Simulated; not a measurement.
Values are calculated unless marked as measured or tabulated.
Md4+, configuration [Rn] 5f10.5 6f0.5 (fractional occupations, a model configuration). Level of theory: Dirac Kohn-Sham, PBE, spin-unpolarised, spherical densities, finite nucleus; open shells fill j = l - 1/2 first; Fermi nuclear charge, rms radius 5.89 fm (estimated from 0.836 A^(1/3) + 0.57 fm) (a radial shooting solver on a logarithmic mesh with Libxc functionals).

Spin-orbit splittings of the eigenvalues, e(l+1/2) - e(l-1/2), with zeta = 2 splitting/(2l+1) and mean radii in bohr:

| shell | occ. | splitting (eV) | zeta (eV) | <r> j=l-1/2 | <r> j=l+1/2 |
|---|---|---|---|---|---|
| 2p | 6 | 6158 | 4105 | 0.03877 | 0.05031 |
| 3p | 6 | 1453 | 968.8 | 0.1188 | 0.1394 |
| 3d | 10 | 277.0 | 110.8 | 0.1196 | 0.1255 |
| 4p | 6 | 396.3 | 264.2 | 0.2712 | 0.3103 |
| 4d | 10 | 69.95 | 27.98 | 0.3037 | 0.3148 |
| 4f | 14 | 19.55 | 5.586 | 0.2970 | 0.3023 |
| 5p | 6 | 103.8 | 69.18 | 0.5720 | 0.6532 |
| 5d | 10 | 15.41 | 6.164 | 0.7105 | 0.7376 |
| 5f | 10.5 | 2.445 | 0.6985 | 0.9747 | 0.9992 |
| 6p | 6 | 18.32 | 12.21 | 1.307 | 1.528 |
| 6d | 0 | 1.644 | 0.6576 | 1.991 | 2.073 |
| 6f | 0.5 | 0.1285 | 0.03671 | 3.713 | 3.753 |
| 7p | 0 | 3.572 | 2.382 | 2.995 | 3.373 |
| 7f | 0 | 0.06900 | 0.01971 | 6.628 | 6.676 |

Cost: the calculation behind this took 0.25 s (wall time) on one thread (processor not recorded).
